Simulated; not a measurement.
Input:

Input:
```yaml
crystal:
  periodic: [false, false, false]
  atoms:
    - {symbol: O, position_ang: [1.16286152, -0.20239142, -0.09139627]}
    - {symbol: Si, position_ang: [-0.46776482, 0.06932882, 0.03513133]}
    - {symbol: H, position_ang: [-1.07060418, -0.61167173, 1.20401702]}
    - {symbol: H, position_ang: [-1.20301448, -0.28673947, -1.20022050]}
    - {symbol: H, position_ang: [-0.48056609, 1.54693909, 0.23553510]}
basis:
  gaussian:
    orbitals: 6-31G*
hamiltonian:
  xc: {name: PBE0}
magnetization: {spin_polarized: true, initial_magnetization: 1}
```

Q: What final total energy does it print?

A: -366.22860 Eh (PBE0/6-31G*).

It need not be the lowest isomer of its formula.
